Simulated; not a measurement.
Ideal-gas functions of CH3Cl2ISi (`C[Si](Cl)(Cl)I`) at 800 K and 1 bar, from a frequency run at PBE0-D4/def2-TZVP.

Molar mass 240.93 g/mol, point group Cs (symmetry number 1), electronic degeneracy 1, moments of inertia 294.279, 638.236, 734.442 u Å². Harmonic wavenumbers (cm⁻¹, unscaled): 119, 129, 173, 176, 200, 203, 348, 516, 577, 753, 804, 811, 1277, 1436, 1438, 3058, 3151, 3157.

Use S(trans) = R[1.5 ln M + 2.5 ln T − 1.1517]; rotational temperatures θ = 24.2544 K / I; S(rot) = R[ln(√π/σ · √(T³/θAθBθC)) + 1.5]; for each mode x = 1.438777 ν̃/T, S = R[x/(eˣ − 1) − ln(1 − e⁻ˣ)] and H = RT x/(eˣ − 1); 1 cm⁻¹ = 0.0119627 kJ/mol; R = 8.31446 J/(mol·K).

**Question.** By hand: the entropy, in J/(mol·K).

**Answer.** Translation 197.8. Rotation: θ = 0.0824, 0.038, 0.033 K, giving 138.8. Vibration, mode by mode: 21.15, 20.48, 18.06, 17.91, 16.86, 16.74, 12.35, 9.23, 8.37, 6.40, 5.94, 5.88, 3.02, 2.41, 2.40, 0.22, 0.19, 0.19, in all 167.8. Electronic 0.0. Sum 504.4 J/(mol·K).

**Question.** By hand: H − E and G − E in kJ/mol, counted from the electronic energy.

**Answer.** Zero-point energy ½ × 18326 × 0.0119627 = 109.6; thermal vibration 60.8; translation, rotation and pV give 4 RT = 26.6. H − E = 197.0 kJ/mol, and G − E = 197.0 − 800 × 504.4/1000 = -206.5 kJ/mol.

Vibration gives 33 % of the entropy, 41.6 J/(mol·K) of it from the modes under 150 cm⁻¹: soft modes count most, and the harmonic formula is weakest for them.

Wall times of runs on this molecule (8 atoms): PBE0-D4/def2-TZVP relaxation, 20 s; PBE0-D4/def2-TZVP vibrational analysis, 96 s. They ran on 4 threads of Intel Xeon Platinum 8581C. The hosts were shared with other jobs. The program was a development build.
